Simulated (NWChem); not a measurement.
```tsv
	SMILES	formula	geometry optimised at
A	[SiH2](C#C)[SiH2]F	C2H5FSi2	PBE0/def2-SVP
B	C#C/C=C\Br	C4H3Br	PBE0/def2-SVP
C	C=CO[SiH3]	C2H6OSi	PBE0/def2-SVP
D	O[SiH2][SiH](Cl)Cl	Si2H4OCl2	PBE0/def2-SVP
```

Problem. Rank by solvation free energy in water, lowest first, as NWChem gives it at PBE0/def2-SVP with SMD on gas-phase geometries. Flexible species stand in one conformer each, which need not be the lowest.

Solution. D (-2.7 kcal/mol), B (-1.3 kcal/mol), C (1.0 kcal/mol), A (1.7 kcal/mol)
